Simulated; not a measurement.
`CC(F)OCCF` + `B[Te]C` → `CB[Te]C` + `FCCOCF`  (formal exchange of groups at a C–C bond)

Isolated molecules relaxed with PBE0-D4/def2-TZVP; ΔE leaves out vibrations. CCSD(T)/CBS is the MP2 limit (def2-TZVPP, def2-QZVPP) plus CCSD(T) − MP2 in def2-TZVPP, frozen cores. DFT in def2-TZVPP. B3LYP here is the variant with VWN-RPA as its local correlation; programs differ in this. Elements past krypton have def2 core potentials. For Te outer-core shells are correlated without core-valence functions, which leaves a few kJ/mol of doubt a bond. Each species was taken in one conformer, which may not be the lowest.

`CC(F)OCCF`:

```xyz
15

C    -0.750    1.236   -1.908
C    -0.141    0.160   -1.059
F    -1.053   -0.888   -0.938
O     0.153    0.669    0.180
C     0.920   -0.166    1.024
C     0.037   -1.036    1.895
F     0.841   -1.673    2.823
H    -0.030    2.040   -2.062
H    -1.040    0.825   -2.875
H    -1.632    1.637   -1.408
H     0.751   -0.292   -1.515
H     1.606   -0.787    0.435
H     1.516    0.488    1.665
H    -0.489   -1.794    1.313
H    -0.691   -0.419    2.429
```

`B[Te]C`:

Cartesian coordinates in Å:
```
B -0.680 1.359 0.959
Te 1.009 0.940 -0.190
C 0.545 -1.072 -0.762
H -1.523 0.526 1.097
H -0.751 2.442 1.452
H 0.485 -1.127 -1.846
H -0.412 -1.332 -0.315
H 1.327 -1.734 -0.396
```

`CB[Te]C`:

```xyz
11

C     0.902    1.279   -0.206
B    -0.272    0.869   -1.144
Te   -1.505   -0.827   -0.911
C    -0.648   -1.668    0.866
H     0.720    2.290    0.178
H     1.090    0.619    0.642
H     1.824    1.358   -0.794
H    -0.561    1.525   -2.103
H    -0.740   -0.958    1.685
H    -1.206   -2.573    1.099
H     0.395   -1.914    0.686
```

`FCCOCF`:

Cartesian coordinates in Å:
```
F 0.585 2.149 1.012
C 0.598 1.653 -0.276
C 0.481 0.159 -0.270
O -0.829 -0.198 0.123
C -0.981 -1.511 0.457
F -0.873 -2.326 -0.656
H -0.238 2.101 -0.820
H 1.541 1.948 -0.746
H 0.696 -0.221 -1.276
H 1.215 -0.270 0.426
H -1.985 -1.634 0.864
H -0.209 -1.849 1.162
```

| level | ΔE (kcal/mol) | difference from CCSD(T)/CBS |
| --- | --- | --- |
| PBE-D4 | -6.5 | -1.2 |
| r2SCAN-D4 | -6.0 | -0.7 |
| PBE0-D4 | -6.4 | -1.1 |
| B3LYP-D4 | -6.0 | -0.7 |
| ωB97X-V | -5.1 | 0.2 |
| ωB97M-V | -5.4 | -0.1 |
| B2PLYP | -5.6 | -0.3 |
| PBE | -6.4 | -1.1 |
| r2SCAN | -5.9 | -0.6 |
| PBE0 | -6.3 | -1.0 |
| B3LYP | -5.8 | -0.5 |
| HF/def2-TZVPP | -4.8 | 0.5 |
| MP2/def2-TZVPP | -5.9 | -0.6 |
| SCS-MP2/def2-TZVPP | -5.3 | 0.0 |
| CCSD/def2-TZVPP | -5.1 | 0.2 |
| CCSD(T)/def2-TZVPP | -4.9 | 0.4 |
| HF/def2-QZVPP | -4.9 | 0.4 |
| MP2/def2-QZVPP | -6.2 | -0.9 |
| SCS-MP2/def2-QZVPP | -5.6 | -0.3 |
| HF/CBS(def2) | -4.9 | 0.4 |
| MP2/CBS(def2) | -6.3 | -1.0 |
| CCSD/CBS(def2) | -5.5 | -0.2 |
| CCSD(T)/CBS | -5.3 | 0 |

Largest T1 diagnostic among the species: 0.015.

CCSD(T)/CBS has its own doubt, a few kJ/mol and more with outer-core shells, so smaller differences from it don't rank the levels.

Wall-clock times of runs on species here (8 to 15 atoms): PBE-D4/def2-TZVPP single point (4 runs), 1.6 to 2.9 s each on 2 to 4 threads, plus one NVIDIA H100 GPU for one of the runs; B3LYP-D4/def2-TZVPP single point (4 runs), 2.4 to 4.3 s each on 2 to 4 threads, plus one NVIDIA H100 GPU for one of the runs; B97M-V/def2-TZVPP single point (2 runs), 4.4 to 6.5 s each on 2 to 4 threads; wB97M-V/def2-TZVPP single point (4 runs), 4.5 to 11 s each on 2 to 4 threads, plus one NVIDIA H100 GPU for one of the runs; PBE0-D4/def2-TZVP relaxation (4 runs), 22 to 28 s each on 2 to 4 threads, plus one NVIDIA H100 GPU for one of the runs; CCSD(T)/def2-TZVPP single point (4 runs), 11 s to 3.5 min each on 2 to 4 threads, plus one NVIDIA H100 GPU for one of the runs. They ran on various AMD EPYC, Arm Neoverse and Intel Xeon processors. The hosts and some GPUs were shared with other jobs. The program was a development build.
